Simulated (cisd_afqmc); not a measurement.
Input (AFQMC/CISD/cc-pV(D+d)Z; cisd_afqmc is a phaseless AFQMC code with CISD trial states that reads the integrals written by the unnamed code): A basis named .json is the Basis Set Exchange file of that set.

Unnamed-code input:
```python
import cisd_afqmc

open("ham.yaml", "w").write("""\
crystal:
  periodic: [false, false, false]
  atoms:
    - {symbol: Al, position_ang: [0.47224632, -0.54749484, -0.05747839]}
    - {symbol: H, position_ang: [1.06583091, -0.91750293, 1.36592843]}
    - {symbol: H, position_ang: [1.29802101, -0.71683337, -1.38944824]}
    - {symbol: F, position_ang: [-1.20009875, -0.68978701, -0.22131779]}
    - {symbol: O, position_ang: [0.29727766, 1.44482815, 0.19988558]}
    - {symbol: H, position_ang: [-0.64581477, 1.64179866, 0.09018200]}
    - {symbol: H, position_ang: [0.56542827, 1.75942849, 1.07333235]}
basis:
  gaussian:
    orbitals: cc-pV_D+d_Z.json
magnetization: {spin_polarized: false}
correlation: {method: ccsd, electrons: outside_noble_gas, hamiltonian_folder: ham}
""")
rep = cisd_afqmc.dft("ham.yaml")
e_ccsd = rep["correlation"]["coupled_cluster"]["energy"]["hartree"]
out = cisd_afqmc.run("ham", e_ccsd, trial="CISD", walkers=100, populations=8, threads=8, dt=0.005, steps=40, early=24, settle=10, least=32,
    cut=5e-5, rank_cut=2e-4, target=0.0004, seconds=1500, seed=1, memory=17280, gpu=False)
```

Output:

```
orbitals 64, occupied [10], factors 376 of 676, rank of the doubles 193 of 540
E(HF) = -418.652537
E(CCSD) on the cut factors = -419.143112, shift to the whole factors -0.000010
Energy of the trial state on the determinant = -419.143131
  tau behind 7.2 of longer steps, mean of the populations' last blocks
   2.0  -419.15144
   4.0  -419.15093
   6.0  -419.15156
   8.0  -419.14909
  10.0  -419.15057
  12.0  -419.15295
  14.0  -419.15266
  16.0  -419.15109
blocks 652 (1 outliers left out), error by blocks joined: 1: 0.00024, 2: 0.00029, 4: 0.00033, 8: 0.00036, 16: 0.00039
E(AFQMC/CISD) = -419.15153 +/- 0.00039
```

The two halves of the walk average -419.15046 and -419.15259 Eh, farther apart than the printed bar allows, so the bar may be too narrow.
